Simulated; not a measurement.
Species: the dubnium ion Db4+. Configuration: [Rn] 5f14 6d1 (the NIST ground configuration).

All-electron calculation, scalar-relativistic Kohn-Sham, LDA (Slater exchange, Perdew-Wang correlation), spin-polarised, spherical densities, finite nucleus; open shells are filled with parallel spins first (spin-orbit coupling, left out, can overturn this in heavy ions); Fermi nuclear charge, rms radius 5.96 fm (estimated from 0.836 A^(1/3) + 0.57 fm). Program: a radial shooting solver on a logarithmic mesh with Libxc functionals.

Energy parts (eV):
total: -1072851.41
kinetic: 1349759.55
electron-nucleus: -2793102.64
Hartree: 386374.79
exchange-correlation: -15883.11

Orbitals (lengths in bohr, moments of r in powers of bohr):
orbital,occ.,eigenvalue (eV),<r^4>
1s down,1,-161553.4,9.336e-08
1s up,1,-161553.4,9.336e-08
2s up,1,-31917.42,0.00001187
2s down,1,-31917.39,0.00001187
2p up,3,-25038.15,0.00001276
2p down,3,-25038.12,0.00001276
3s up,1,-8418.432,0.0004188
3s down,1,-8418.423,0.0004188
3p up,3,-6562.862,0.0005661
3p down,3,-6562.853,0.0005661
3d up,5,-5273.770,0.0004479
3d down,5,-5273.754,0.0004479
4s up,1,-2336.469,0.007967
4s down,1,-2336.449,0.007967
4p up,3,-1733.970,0.01207
4p down,3,-1733.950,0.01207
4d up,5,-1243.018,0.01472
4d down,5,-1242.996,0.01472
4f up,7,-762.5242,0.01415
4f down,7,-762.5034,0.01415
5s up,1,-590.9806,0.1225
5s down,1,-590.9372,0.1225
5p up,3,-393.9144,0.2152
5p down,3,-393.8746,0.2152
5d up,5,-221.1902,0.3975
5d down,5,-221.1440,0.3970
6s up,1,-124.0830,2.649
6s down,1,-123.8113,2.628
6p up,3,-76.5600,6.720
6p down,3,-76.0516,6.638
5f up,7,-63.5648,1.668
5f down,7,-63.4161,1.638
6d up,1,-38.8455,27.86
7s up,0,-38.4237,64.61
6d down,0,-38.0746,27.98
7s down,0,-37.6320,66.11
7p up,0,-27.4805,158.2
7p down,0,-26.8945,165.5

The highest occupied level is 6d up at -38.846 eV. Summed over all electrons, <r^2> = 44.45 bohr^2, which gives a Langevin (diamagnetic) susceptibility term of -35.2 x 10^-6 cm^3/mol.

Timing: the run behind this needed 3.1 s of wall time on one thread (processor not recorded).
